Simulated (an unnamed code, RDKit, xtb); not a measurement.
System: sum formula B$_{2}$BiO, charge -1, multiplicity 1. It need not be the lowest isomer of its formula. SMILES: O=B[B-]#[Bi]

Atoms: Bi1, B2, B3, O4. Bonds: Bi1-B2, B2-B3, B3-O4.

Optimised bond lengths (Å) and angles (degrees) at several levels: GFN-FF with xtb (started from the B3LYP geometry made exactly linear); GFN2-xTB with xtb; B3LYP-D3(BJ)/def2-TZVP with the unnamed code.

```csv
coordinate,GFN-FF,GFN2-xTB,B3LYP-D3(BJ)/def2-TZVP
Bi1-B2,2.299,…,2.044
B2-B3,1.611,…,1.615
B3-O4,1.232,…,1.223
Bi1-B2-B3,180.0,…,179.9
B2-B3-O4,180.0,…,179.9
```

Complete the blanks.


- Bi1-B2, GFN2-xTB: 2.060
- B2-B3, GFN2-xTB: 1.561
- B3-O4, GFN2-xTB: 1.233
- Bi1-B2-B3, GFN2-xTB: 179.8
- B2-B3-O4, GFN2-xTB: 179.8
